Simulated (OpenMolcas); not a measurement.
Pa3+: moving or changing the point charges

Pa3+ among 6 point charges of -1 e arranged as a trigonal prism (D3h), 2.41 Å from the ion, with a polar angle of 57.4° against the regular 49.1°.

```json
{
 "Program": "OpenMolcas",
 "Method": "CASSCF",
 "Basis": "ANO-RCC-VTZP [9s8p6d4f2g1h]",
 "Scalar Hamiltonian": "DKH2, point nucleus",
 "Active space": "2 electrons in 7 orbitals (5f)",
 "State averaging": "2S+1 = 3 even, 21 roots; 2S+1 = 1 even, 28 roots kept (CI in the orbitals of an earlier block)",
 "Spin-orbit coupling": "state interaction with AMFI integrals over the reference wave functions"
}
```

Runs around this geometry, states (labels of D3, the rotations of D3h). Energies in cm-1 above the lowest state or level, χT in cm3 K/mol.

```
R (Å)  q (e)  Ground state  First state of that spin  First gap with spin-orbit (degeneracies)  Width of lowest J  χT at 300 K
 2.41   -0.5           3A2                   3E 32.7                               25.3 (1, 2)                462        1.630
 2.41     -1           3A2                  3E 139.6                              136.9 (1, 2)               1041        1.403
 2.54     -1           3A2                  3E 104.9                               70.4 (1, 2)                802        1.532
 2.83     -1           3A2                   3E 57.9                                1.8 (2, 1)                495        1.629
```

Taking the width of the lowest J multiplet as R^-n, n = -ln(495 / 1041) / ln(2.83 / 2.41) = 4.6 between the shortest and longest distance.

Scaling the charges by -0.5 / -1 = 0.50 scales the width of the lowest J multiplet by 462 / 1041 = 0.44; with fixed orbitals a first-order splitting would follow the charge.

This is an electrostatic model: the charges have no orbitals. An unlabelled pair can be two single states that coincide in this model. A group larger than the point group allows holds several states that coincide in this model. No measured value stands beside these numbers.

Run times: 4 timed runs behind this took 26 to 31 s of wall time each, on one thread of various Arm Neoverse and Intel Xeon processors. Launch command: `OMP_NUM_THREADS=1 MOLCAS_MEM=2252 MOLCAS_PROJECT=a pymolcas a.inp > a.log`. The hosts were shared with other jobs.
